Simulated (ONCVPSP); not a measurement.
## Which change was made? (Ac, ONCV)

actinium, optimised norm-conserving Vanderbilt (ONCV), made with ONCVPSP 4.0.1 (PBEsol, fully relativistic). Core [Xe] 4f14 5d10, reference 6s2 6p6 6d1 7s1.5 7p0.5. Waves: 6s+7s: rc 2.45 bohr, ncon 3, nbas 8, qcut 5.6 1/bohr, 2 projectors; 6p+7p: rc 3.70 bohr, ncon 5, nbas 9, qcut 3.3 1/bohr, 2 projectors; 6d: rc 4.00 bohr, ncon 4, nbas 8, qcut 4.6 1/bohr, 2 projectors, debl 0.4 Ha; f scattering state at 0.05 Ha: rc 3.30 bohr, ncon 3, nbas 7, qcut 3.5 1/bohr, 2 projectors, debl 3.7 Ha. Local part: polynomial inside 2.05 bohr (lpopt 5, dvloc0 0 Ha). Core correction: Teter function, fcfact 4.5, rcfact 1.15.

Open shells are filled in proportion to 2j + 1.

In the f channel the program set the typed energies aside and used -0.012, 3.688 Ha (j = l + 1/2; the other j can differ).

Cutoffs, loose and tight: the cutoffs (Ha) at which the residual kinetic energy of the hardest occupied pseudo-wave falls to 1 and 0.1 mHa per electron. They do not see the model core or the augmentation charge, which bear on the density cutoff. Test errors are all-electron minus pseudo excitation energies from the reference, over the configurations 6s2 6p6 6d1 7s2 7p0; 6s2 6p6 6d1 7s1 7p0; 6s2 6p6 6d1 7s0 7p0; 6s2 6p6 6d0 7s0 7p0; variants that change the core or the reference have their own tests. The largest error is taken over the tests solved by every variant that gives reliable tests at all, those not shown here included: 6s2 6p6 6d1 7s0 7p0; 6s2 6p6 6d1 7s1 7p0; 6s2 6p6 6d1 7s2 7p0.

The base gives: outcome: generated, projector energies reset by the program; cutoff, loose: 9.9 Ha; cutoff, tight: 12 Ha; bound ghosts: none; GHOST(+) flags above zero: s, f7/2, f5/2; largest test error (meV): -1.5.

(1) After one change the result is: outcome: generated, projector energies reset by the program; cutoff, loose: 14 Ha; cutoff, tight: 19 Ha; bound ghosts: none; GHOST(+) flags above zero: s, p3/2, f7/2, p1/2, f5/2; largest test error (meV): -3.5. Which change was it?
A. d: rc 5.4
B. s: qcut 4.1
C. p: qcut 2.4

## Answers

(1) C. The others give: s: qcut 4.1 → outcome: generated, projector energies reset by the program; cutoff, loose: 6.3 Ha; cutoff, tight: 7.8 Ha; bound ghosts: none; GHOST(+) flags above zero: f7/2, f5/2; largest test error (meV): -4.4 | d: rc 5.4 → outcome: failed: ERROR pspot: first pseudo wave function has node, program will stop.

Cost: 4 timed runs behind this (1 unconverged or failed) lasted 4.1 to 19 s of wall time each, on one thread (processor not recorded).
